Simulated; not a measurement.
Computed with an electronic-structure code on PBE0-D4/def2-TZVP structures; ΔE is electronic, products minus reactants. CCSD(T)/CBS is the MP2 limit (def2-TZVPP, def2-QZVPP) plus CCSD(T) − MP2 in def2-TZVPP, frozen cores. This one scheme is used for every species. DFT in def2-TZVPP. Each species was taken in one conformer, which may not be the lowest.

Reaction (cleavage of the Al–P bond): `[F][AlH][PH2]` + CH₃NH₂ → `C[NH][AlH][F]` + PH₃

| level | ΔE (kJ/mol) |
| --- | --- |
| r2SCAN0-D4 | -45.9 |
| CCSD/def2-SVP | -60.9 |

(1) What does CCSD(T)/CBS give? (Best estimate.)

(2) What do rigid-rotor, harmonic-oscillator terms from PBE0-D4/def2-TZVP frequencies (298.15 K, 1 bar) make of the CCSD(T)/CBS value? (Best estimate.)

Largest T1 diagnostic among the species: 0.014.

Answers

(1) Computed: -47.8 kJ/mol. The listed levels differ from it by 1.9, -13.1 kJ/mol.

(2) The program gave: ΔZPE = -7.3 kJ/mol, ΔH = -54.7 kJ/mol, ΔS = -19 J/(mol·K), ΔG = -49.1 kJ/mol.

From BLYP to BHLYP (50 % exact exchange), in def2-TZVPP and without D4, ΔE moves by −3.7 kJ/mol. Leaving LDA and LC-ωPBE aside and taking each functional with its dispersion term where it has one, the values, not all of them listed here, spread over 18.6 kJ/mol, from CAM-B3LYP-D4 to PBE-D4. LDA lies −7.0 kJ/mol from PBE without D4.

CCSD(T)/CBS has its own doubt, a few kJ/mol and more with outer-core shells, so smaller differences from it don't rank the levels.

Wall times of runs on species here (4 to 9 atoms): CCSD(T)/def2-SVP single point (4 runs), 0.2 to 3.2 s each; CAM-B3LYP-D4/def2-TZVPP single point (4 runs), 0.75 to 3.5 s each; MP2/def2-QZVPP single point (3 runs), 4.9 to 21 s each; PBE0-D4/def2-TZVP vibrational analysis (4 runs), 8.5 s to 2.2 min each. They ran on 2 threads of Intel Xeon at 2.6 GHz (where recorded). Some hosts were shared, and the program was a development build.
